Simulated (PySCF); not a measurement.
# Curvature of the energy in the electron number along the noble gases, charge +2

Calculated with PySCF 2.14, in aug-cc-pVDZ, non-relativistic, aug-cc-pV(D+d)Z, non-relativistic, aug-cc-pVDZ-PP with ECP10MDF, ECP, aug-cc-pVDZ-PP with ECP28MDF, ECP, aug-cc-pVDZ-PP with ECP60MDF, ECP: one orbital is emptied in steps, and each cell gives the departure of E from the straight line at half an electron, in eV (from a cubic fit). The exact functional gives zero.

| species | orbital | LDA | PBE | r2SCAN | PBE0 | BHandHLYP | LC-wPBE | wB97X | UHF |
| --- | --- | --- | --- | --- | --- | --- | --- | --- | --- |
| Ne²⁺ | 2p beta | -2.88 | -2.83 | -2.50 | -1.99 | -1.20 | -1.42 | -1.34 | 0.52 |
| Ar²⁺ | 3p beta | -1.70 | -1.64 | -1.50 | -1.18 | -0.76 | -0.43 | -0.55 | 0.23 |
| Kr²⁺ | 4p beta | -1.47 | -1.42 | -1.30 | -1.02 | -0.68 | -0.29 | -0.46 | 0.17 |
| Xe²⁺ | 5p beta | -1.24 | -1.20 | -1.09 | -0.86 | -0.58 | -0.16 | -0.34 | 0.14 |
| Rn²⁺ | 6p beta | -1.17 | -1.13 | -1.01 | -0.82 | -0.56 | -0.13 | -0.31 | 0.13 |

Question: How does the mean departure depend on the functional?

Answer: LDA -1.69 eV; PBE -1.64 eV; r2SCAN -1.48 eV; PBE0 -1.18 eV; BHandHLYP -0.76 eV; LC-wPBE -0.49 eV; wB97X -0.60 eV; UHF 0.24 eV. Semilocal functionals are convex (delocalisation error), Hartree-Fock is concave or straight, and exact exchange removes curvature roughly in proportion to its share, so among the functionals the range-separated hybrids usually come closest to zero.

No spin-orbit coupling is included.

Time and hardware: 32 of the runs behind this (PySCF) needed 0.09 to 5.6 s of wall time each (median 1.9 s), on one thread of various Arm Neoverse and Intel Xeon processors. The hosts were shared, so the times are rough.
